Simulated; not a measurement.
Results of a calculation; reference values are marked as such.
Dispersion coefficients C6 (hartree bohr^6) between ground-configuration atoms and ions, from the Casimir-Polder integral (3/pi) of alpha_A(iw) alpha_B(iw). Level of theory: scalar-relativistic Kohn-Sham, LDA (Slater exchange, Perdew-Wang correlation), spin-polarised, spherical densities, finite nucleus; open shells are filled with parallel spins first (spin-orbit coupling, left out, can overturn this in heavy ions); Fermi nuclear charge, rms radius of each element as measured or else 0.836 A^(1/3) + 0.57 fm (a radial shooting solver on a logarithmic mesh with Libxc functionals). Response by self-consistent Sternheimer equations with the Hartree and adiabatic LDA kernel, the relativistic mass of each level held fixed and spin-orbit coupling left out. For heavy and open-shell atoms this level of theory can miss by tens of per cent.

C6       Sg   Si2+    Cf+    Nd+    Ne+     Co   Pr3+    La
Sg    793.7
Si2+  171.7  37.71
Cf+   587.9  126.0  438.5
Nd+   754.6  158.2  567.8  771.5
Ne+   35.14  7.782  26.28  29.44  2.476
Co    561.9  120.1  417.7  551.4  22.47  405.7
Pr3+  162.4  36.10  120.4  138.7  10.30  106.2  44.13
La     1505  312.5   1135   1578  53.12   1117  256.5  3265

Static polarisabilities (bohr^3): Sg ([Rn] 5f14 6d4 7s2) 61.48, Si2+ ([Ne] 3s2) 11.21, Cf+ ([Rn] 5f10 7s1) 49.11, Nd+ ([Xe] 4f4 6s1) 83.98, Ne+ ([He] 2s2 2p5) 1.408, Co ([Ar] 3d7 4s2) 49.20, Pr3+ ([Xe] 4f2) 7.319, La ([Xe] 5d1 6s2) 184.7. The combination rule 2 Ca Cb / ((alpha_b/alpha_a) Ca + (alpha_a/alpha_b) Cb) gives 421.4 for Co-Cf+, against 417.7 from the integral.

Cost: 8 timed runs behind this took 0.53 to 9.7 s of wall time each (median 2.7 s), on one thread (processor not recorded).
